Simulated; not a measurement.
Mulliken charges of `O/C=N/BF` from r2SCAN/def2-TZVPP (PBE0-D4/def2-TZVP geometry).

| atom | x (Å) | y (Å) | z (Å) | charge (e) |
| --- | --- | --- | --- | --- |
| O1 | 1.061 | 1.528 | 1.028 | -0.270 |
| C2 | 0.870 | 0.329 | 0.471 | 0.224 |
| N3 | -0.174 | -0.022 | -0.103 | -0.174 |
| B4 | -0.973 | -0.958 | -0.740 | 0.241 |
| F5 | -1.023 | -0.997 | -2.074 | -0.284 |
| H6 | 0.255 | 2.047 | 0.897 | 0.220 |
| H7 | 1.761 | -0.290 | 0.591 | 0.088 |
| H8 | -1.687 | -1.696 | -0.125 | -0.046 |

Problem. By hand: the dipole of these point charges (1 e Å = 4.8032 D).

Solution. Σ q r = (0.283, 0.220, 0.512) e Å, of length 0.625 e Å = 3.00 D.

Problem. How does the dipole of the full density compare? (Best estimate.)

Solution. The program gave: (0.181, 0.206, 0.325) e Å, 2.04 D; the point charges give 1.47 times that, at 8° from its direction.

Point charges leave out the atoms' own dipoles, such as those of lone pairs, and Mulliken's split depends on the basis, so the two needn't agree.

Wall times of runs on this molecule (8 atoms): PBE0-D4/def2-TZVPP single point, 1.9 s; PBE0-D4/def2-TZVP relaxation, 30 s; PBE0-D4/def2-TZVP vibrational analysis, 85 s. They ran on 2 threads of Arm Neoverse V2. The hosts were shared with other jobs. The program was a development build.
